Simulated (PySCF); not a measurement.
# Ra (radium, neutral) across methods

[Rn] 6d1 7s1, high-spin 3D determinant (an excited configuration). Calculation: PySCF 2.14, in aug-cc-pVDZ-X2C (9s8p6d1f, 70 functions); the spin-free X2C one-electron Hamiltonian (Gaussian nucleus).

```
 method   E (hartree)  mean ε 6p β (eV)  mean ε 7s α (eV)  mean ε 6d α (eV)  Σ⟨r²⟩ (bohr²)   ⟨S²⟩
    UHF  -24971.74129           -21.148            -4.820            -3.114          114.0  2.003
r2SCAN0     -24978.18           -17.830            -3.811            -2.136          107.9  2.002
 PBEsol     -24971.83           -16.078            -3.363            -1.549          107.9  2.001
    LDA     -24964.20           -16.266            -3.487            -1.547          107.9  2.000
   PBE0     -24978.40           -17.536            -3.773            -2.089          108.4  2.001
    PBE     -24978.83           -16.054            -3.320            -1.593          108.6  2.000
   MN15     -24995.29           -18.329            -4.100            -2.092          108.0  2.000
 r2SCAN     -24978.51           -16.497            -3.335            -1.670          108.0  2.002
```

Spin-orbit coupling, absent here, splits the open shell strongly.
